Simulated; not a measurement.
CH2O2, charge -1, doublet, at a GFN2-xTB geometry (a state made from the parent by changing its charge; the spin is typed, not shown lowest) (a gas-phase anion, which may not be bound at this level); SVWN5/6-31G** run with an electronic-structure code.

This input is right and runs as meant.

The input:
Input:
```yaml
crystal:
  periodic: [false, false, false]
  atoms:
    - {symbol: O, position_ang: [0.88165186, -0.79800338, -0.04541124]}
    - {symbol: C, position_ang: [-0.44999146, -0.19581427, 0.20339102]}
    - {symbol: O, position_ang: [-0.57442091, 1.06337156, -0.05525830]}
    - {symbol: H, position_ang: [1.43328073, -0.02488347, -0.20621193]}
    - {symbol: H, position_ang: [-1.19117966, -0.92317640, -0.20877782]}
basis:
  gaussian:
    orbitals: 6-31G__.json
hamiltonian:
  xc: {name: SVWN5}
total_charge: -1
magnetization: {spin_polarized: true, initial_magnetization: 1}
```
The basis file holds 6-31G** in the JSON format of the Basis Set Exchange.

It converges to -188.25216 Eh.

Edit:
Input:
```diff
 hamiltonian:
-  xc: {name: SVWN5}
+  xc: {name: SVN5}
 total_charge: -1
```

**Question.** What happens when this is run?

**Answer.** The functional is misspelt as SVN5. The program stops before any SCF cycle: `Error: YAML parse error: error: line 13 column 7: hamiltonian.xc: no functional is named "SVN5"; the names, which are not case-sensitive, are SVWN5, SPW92, PBE, PBE0, PBEsol, revPBE, revPBE0, RPBE, rPW86-PBE, HSE06, wPBEh, LC-wPBE, HISS, HF, BLYP, B3LYP, ...` (the list goes on).

Edit:
```diff
   xc: {name: SVWN5}
-total_charge: -1
+total_charge: -1.5
 magnetization: {spin_polarized: true, initial_magnetization: 1}
```

**Question.** What does the program do after this edit?

**Answer.** The charge isn't a whole number. The program stops before any SCF cycle: `Error: invalid value for 'total_charge': a molecule in open space takes a whole number`.

Edit:
```diff
 total_charge: -1
-magnetization: {spin_polarized: true, initial_magnetization: 1}
+magnetization: {spin_polarized: true, initial_magnetization: 2}
```

**Question.** What does the program do after this edit?

**Answer.** initial_magnetization was given the multiplicity, not the unpaired electrons. The program stops before any SCF cycle: `Error: a molecule whose nuclei and cores have a total charge of 24 cannot have a net charge of -1 together with 2 unpaired electrons`.

Edit:
```diff
 total_charge: -1
-magnetization: {spin_polarized: true, initial_magnetization: 1}
```

**Question.** Predict the outcome of the edited job.

**Answer.** The magnetization block was left out for an open shell. The run ends without an error, but with the result of another method (restricted open-shell): -188.25173 Eh against -188.25216 Eh for the correct input (0.268 kcal/mol).
